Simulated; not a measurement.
Md I, configuration [Rn] 5f13 6d1 7s1 (not the ground configuration).

All-electron calculation, scalar-relativistic Kohn-Sham, PBE, spin-polarised, spherical densities, finite nucleus; open shells are filled with parallel spins first (spin-orbit coupling, left out, can overturn this in heavy ions); Fermi nuclear charge, rms radius 5.89 fm (estimated from 0.836 A^(1/3) + 0.57 fm). Program: a radial shooting solver on a logarithmic mesh with Libxc functionals.

Energy parts (eV):
total: -968951.22
kinetic: 1190490.81
electron-nucleus: -2500229.03
Hartree: 356050.86
exchange-correlation: -15263.86

Orbitals (lengths in bohr, moments of r in powers of bohr; <r^-3> diverges for s and p1/2):
orbital  occ.  eigenvalue (eV)      <r^2>  <r^-3>   <1/r>      <r>
1s up       1        -146209.7  0.0001988       -   146.7  0.01181
1s down     1        -146209.7  0.0001988       -   146.7  0.01181
2s up       1        -28369.44   0.002931       -   34.66  0.04950
2s down     1        -28369.43   0.002931       -   34.66  0.04950
2p up       3        -22697.02   0.002774   71460   27.27  0.04751
2p down     3        -22697.01   0.002774   71460   27.27  0.04751
3s up       1        -7368.150    0.01883       -   12.64   0.1281
3s down     1        -7368.006    0.01883       -   12.64   0.1281
3p up       3        -5826.156    0.02105   17990   10.60   0.1346
3p down     3        -5826.002    0.02105   17990   10.60   0.1346
3d up       5        -4676.249    0.01770    1817   9.712   0.1231
3d down     5        -4676.124    0.01770    1817   9.713   0.1231
4s up       1        -1972.978    0.08519       -   5.542   0.2748
4s down     1        -1972.881    0.08519       -   5.542   0.2748
4p up       3        -1471.261     0.1023    4968   4.740   0.3003
4p down     3        -1471.180     0.1023    4968   4.740   0.3003
4d up       5        -1033.031     0.1105   465.5   4.273   0.3102
4d down     5        -1032.939     0.1105   465.5   4.273   0.3102
4f up       7        -592.7185     0.1040   107.7   3.933   0.2995
4f down     7        -592.5767     0.1040   107.7   3.933   0.2995
5s up       1        -453.8344     0.3457       -   2.571   0.5562
5s down     1        -453.4089     0.3455       -   2.572   0.5560
5p up       3        -292.5334     0.4484    1292   2.176   0.6321
5p down     3        -291.9995     0.4481    1294   2.177   0.6319
5d up       5        -141.8664     0.6041   101.9   1.829   0.7293
5d down     5        -141.2550     0.6038   102.0   1.830   0.7291
5f up       7          -5.7362      1.507   12.18   1.242    1.093
5f down     6          -5.0674      1.488   12.22   1.245    1.088
6s up       1         -61.9508      1.693       -   1.082    1.230
6s down     1         -61.3359      1.691       -   1.081    1.229
6p up       3         -25.5962      2.875   183.0  0.8123    1.592
6p down     3         -24.9391      2.851   184.1  0.8148    1.586
6d up       1          -0.9004      23.87   2.340  0.3286    4.255
7s up       1          -4.6760      16.15       -  0.3305    3.764
7s down     0          -3.4768      15.69       -  0.3354    3.711

The highest occupied level is 6d up at -0.900 eV. The configuration is held as typed, so some empty levels lie below it. Summed over all electrons, <r^2> = 93.20 bohr^2, which gives a Langevin (diamagnetic) susceptibility term of -73.8 x 10^-6 cm^3/mol.

The calculation behind this took 0.44 s of wall time on one thread (processor not recorded).
